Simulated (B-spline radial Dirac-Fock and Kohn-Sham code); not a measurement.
Level of theory: multi-electron Dirac-Fock with separately optimised hole states, Breit and Lamb-shift corrections added in first order; an atomic code on a B-spline grid. Free neutral atoms.

Q: Order these X-ray lines by photon energy, lowest first.
A. Yb Mζ1
B. Er Mζ1
C. Kr Lβ3
D. Er Mγ
E. Ni Lβ4
F. Ra Mζ1

A: E (942.2 eV), B (1083.2 eV), A (1176.8 eV), D (1638.2 eV), C (1713.7 eV), F (2222.7 eV).

Values without a named source are computed, but for edge energies of neutral atoms, which are taken from tables.
